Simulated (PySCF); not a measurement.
Compound: C₆H₁₃AlO.
Atom-mapped SMILES: `[CH3:1][CH2:2][O:3][Al:4]1[CH2:5][CH2:6][CH2:7][CH2:8]1`

Probes without a nucleus sit at each ring's centroid and 1 Å off its mean plane on both sides; NICS is minus the shielding there, NICSzz its component along the normal. Level: GIAO B3LYP/pcSseg-1 (PySCF, non-relativistic, gas phase) on the PBE0-D3(BJ)/def2-SVP geometry, one conformer.

Ring bond lengths (Å): Al4–C5 1.958, C5–C6 1.542, C6–C7 1.542, C7–C8 1.541, C8–Al4 1.964.

Give the NICS values of each ring in ppm.

```
           ring                                              type  NICS(0)  NICS(1), two faces  NICS(1)zz, two faces  rms pucker (Å)  centre to ring atoms, mean (Å)
Al4–C5–C6–C7–C8  5-membered ring with Al; formal bonds all single     -3.8         -3.0 / -3.0           -1.2 / -1.3            0.19                            1.42
```

What do they say, and how far can they be read as aromaticity?

- Al4–C5–C6–C7–C8: mean NICS(1)zz -1.2 ppm, near zero. C5, C6, C7, C8 have four or more neighbours, so the value isn't read as a sign of a π ring current.

List the ring angles.

- Al4–C5–C6–C7–C8: Al4 98.1°, C5 99.4°, C6 111.5°, C7 111.4°, C8 99.1°; sum 519.5° against 540° for a flat convex ring.

How do the values depend on the level or the medium?

```
              level  NICS(0), Al4–C5–C6–C7–C8  mean NICS(1)zz, Al4–C5–C6–C7–C8
B3LYP/pcSseg-1, gas                      -3.8                             -1.2
 PBE0/pcSseg-1, gas                      -4.0                             -1.4
```

The geometry is the same throughout.

Wall-clock times with 21 atoms in the input: B3LYP/pcSseg-1 NMR shielding, 64 s; PBE0/pcSseg-1 NMR shielding, 68 s. They ran on one thread of Arm Neoverse N1. The times give a sense of scale, and aren't a controlled comparison. The hosts were shared, so the times are rough.
